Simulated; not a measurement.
Reactions of H8O2Si3 (`O[SiH]([SiH3])O[SiH3]`).

Computed with an electronic-structure code on PBE0-D4/def2-TZVP structures; ΔE is electronic, products minus reactants. CBS: MP2 limit from def2 TZ/QZ plus the TZ coupled-cluster correction, frozen cores. This one scheme is used for every species. Elements past krypton have def2 core potentials. For Br, Ge, In, Se, Sn outer-core shells are correlated without core-valence functions, which leaves a few kJ/mol of doubt a bond. Scalar relativity is left out up to krypton. Each species was taken in one conformer, which may not be the lowest.

| reaction | MP2/CBS(def2) (kcal/mol) | CCSD(T)/CBS(def2) (kcal/mol) |
| --- | --- | --- |
| `O[SiH]([SiH3])O[SiH3]` + `BO` → `BO[SiH](O)[SiH3]` + `O[SiH3]` | 5.2 | 5.3 |
| `O[SiH]([SiH3])O[SiH3]` + `[CH3][Ge]([OH])([OH])[GeH3]` → `[OH][Ge]([OH])([SiH3])[GeH3]` + `C[SiH](O)O[SiH3]` | -8.6 | -8.1 |
| `O[SiH]([SiH3])O[SiH3]` + `[OH][In]([SH])[Br]` → `[SiH3][O][In]([SH])[Br]` + `O[SiH](O)[SiH3]` | -0.4 | -0.3 |
| `O[SiH]([SiH3])O[SiH3]` + `NCBF` → `N[Si](O)([SiH3])O[SiH3]` + `CBF` | -42.3 | -40.8 |
| `O[SiH]([SiH3])O[SiH3]` + `O[SiH2]F` → `F[SiH2]O[SiH3]` + `O[SiH](O)[SiH3]` | -0.4 | -0.4 |
| `O[SiH]([SiH3])O[SiH3]` + H₂Se → `O[SiH]([SiH3])[SeH]` + `O[SiH3]` | 10.4 | 11.8 |
| `O[SiH]([SiH3])O[SiH3]` + `OB(O)[SiH3]` → `O[Si](O)([SiH3])O[SiH3]` + `OB[SiH3]` | 0.3 | 0.4 |
| `O[SiH]([SiH3])O[SiH3]` + `CNC` → `CN(C)[SiH3]` + `O[SiH](O)[SiH3]` | 13.2 | 13.8 |
| `O[SiH]([SiH3])O[SiH3]` + `[NH2][Sn][OH]` → `[NH2][Sn][O][SiH3]` + `O[SiH](O)[SiH3]` | -2.4 | -2.2 |
| `O[SiH]([SiH3])O[SiH3]` + `OB(S)Cl` → `[SiH3]OB(S)Cl` + `O[SiH](O)[SiH3]` | 3.9 | 4.1 |

Largest T1 diagnostic: 0.017, for `[NH2][Sn][OH]`.

Wall-clock times of runs on species here (3 to 15 atoms): PBE0-D4/def2-TZVP relaxation (26 runs), 3.7 to 92 s each on 2 to 4 threads, plus one NVIDIA H100 GPU for 9 of the runs; PBE0-D4/def2-TZVP vibrational analysis (17 runs), 4.5 s to 2.2 min each on 2 to 4 threads, plus one NVIDIA H100 GPU for 2 of the runs. They ran on various AMD EPYC, Arm Neoverse and Intel Xeon processors (where recorded). Some hosts and some GPUs were shared, and the program was a development build.
